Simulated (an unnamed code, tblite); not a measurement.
Removing and adding an electron: MnCl tetraethynylporphyrin (C28H12ClMnN4). Charge 0, multiplicity 5. Geometry: PBE-D4/def2-SVP. The unnamed code, gas phase; energy differences of separate SCF runs; the oxidised species was run as a sextet alone; the reduced species was run as a quartet alone.

```csv
atom,x (Å),y (Å),z (Å)
C1,-4.013,3.540,-2.962
C2,-3.216,2.831,-2.356
C3,-2.291,2.004,-1.652
C4,-2.336,0.611,-1.881
C5,-3.274,-0.016,-2.777
C6,-3.015,-1.362,-2.736
C7,-1.921,-1.543,-1.816
N8,-1.521,-0.332,-1.290
C9,-1.364,-2.804,-1.508
C10,-1.904,-3.954,-2.156
C11,-2.370,-4.942,-2.714
C12,-0.302,-2.988,-0.596
C13,0.252,-4.279,-0.273
C14,1.254,-4.058,0.637
C15,1.302,-2.635,0.860
N16,0.339,-1.992,0.110
C17,2.216,-2.016,1.740
C18,3.149,-2.843,2.433
C19,3.950,-3.554,3.030
C20,2.257,-0.624,1.973
C21,3.183,0.002,2.882
C22,2.924,1.348,2.842
C23,1.843,1.531,1.907
N24,1.436,0.319,1.390
C25,1.291,2.792,1.594
C26,1.841,3.945,2.228
C27,2.313,4.937,2.773
C28,0.223,2.975,0.688
C29,-0.347,4.263,0.382
C30,-1.349,4.043,-0.526
C31,-1.383,2.622,-0.766
N32,-0.425,1.979,-0.010
H33,-4.713,4.165,-3.498
H34,-4.031,0.522,-3.355
H35,-3.511,-2.176,-3.274
H36,-2.779,-5.812,-3.208
H37,-0.096,-5.226,-0.698
H38,1.912,-4.783,1.125
H39,4.659,-4.180,3.554
H40,3.930,-0.538,3.472
H41,3.412,2.160,3.390
H42,2.731,5.812,3.252
H43,-0.009,5.208,0.820
H44,-2.019,4.766,-1.002
Mn45,0.144,0.023,-0.163
Cl46,1.634,0.258,-1.864
```

The xTB rows come from tblite. Single mean-field runs in def2-TZVP are fitted with def2-universal-jkfit.

**Question.** Estimate orbital energies and vertical ionisation energies and electron affinities at: GFN1-xTB; GFN2-xTB; PBE-D4/def2-TZVP; r2SCAN-D4/def2-TZVP; PBE0-D4/def2-TZVP.

**Answer.** 
```json
{"level": "GFN1-xTB", "−HOMO (eV)": "–", "vertical IE (eV)": "12.54", "−LUMO (eV)": "–", "vertical EA (eV)": "9.02", "HOMO–LUMO gap (eV)": "–", "IE − EA (eV)": "3.51", "remarks": "–"}
{"level": "GFN2-xTB", "−HOMO (eV)": "–", "vertical IE (eV)": "11.70", "−LUMO (eV)": "–", "vertical EA (eV)": "7.70", "HOMO–LUMO gap (eV)": "–", "IE − EA (eV)": "4.00", "remarks": "–"}
{"level": "PBE-D4/def2-TZVP", "−HOMO (eV)": "5.32", "vertical IE (eV)": "6.85", "−LUMO (eV)": "3.85", "vertical EA (eV)": "–", "HOMO–LUMO gap (eV)": "1.47", "IE − EA (eV)": "–", "remarks": "lower spin may lie lower (+1 sextet)"}
{"level": "r2SCAN-D4/def2-TZVP", "−HOMO (eV)": "5.44", "vertical IE (eV)": "6.87", "−LUMO (eV)": "3.78", "vertical EA (eV)": "–", "HOMO–LUMO gap (eV)": "1.66", "IE − EA (eV)": "–", "remarks": "lower spin may lie lower (+1 sextet)"}
{"level": "PBE0-D4/def2-TZVP", "−HOMO (eV)": "5.99", "vertical IE (eV)": "7.01", "−LUMO (eV)": "3.32", "vertical EA (eV)": "–", "HOMO–LUMO gap (eV)": "2.67", "IE − EA (eV)": "–", "remarks": "–"}
```

Run but left out: PBE-D4/def2-TZVP, r2SCAN-D4/def2-TZVP, PBE0-D4/def2-TZVP (charge -1 quartet: ⟨S²⟩ 4.59 to 4.79, where a pure state has 3.75). At PBE0-D4/def2-TZVP the highest occupied level of the quintet has α spin (-5.77 eV), and emptying it gives a quartet, which wasn't run; the ionisation energy to the sextet shown is then probably not the lowest one.  HOMO and LUMO are the levels of the spin that leaves or enters (xTB has no such levels and no spin-polarisation term). Other spin states of the ions may lie lower, which would lower the ionisation energy or raise the affinity. Raw xTB energy differences between charge states are shifted by several eV; the methods need an empirical correction for them.

Wall times with 46 atoms in the input: PBE-D4/def2-TZVP single point in the unnamed code (2 runs), 15 to 20 s each on one NVIDIA H100 GPU, with 4 threads; r2SCAN-D4/def2-TZVP single point in the unnamed code (2 runs), 24 to 28 s each on one NVIDIA H100 GPU, with 4 threads; PBE0-D4/def2-TZVP single point in the unnamed code (2 runs), 33 to 35 s each on one NVIDIA H100 GPU, with 4 threads. They ran on 4 threads of AMD EPYC 7R13, plus one NVIDIA H100 GPU. The times give a sense of scale, and aren't a controlled comparison. The hosts and some GPUs were shared with other jobs. The unnamed code was a development build.
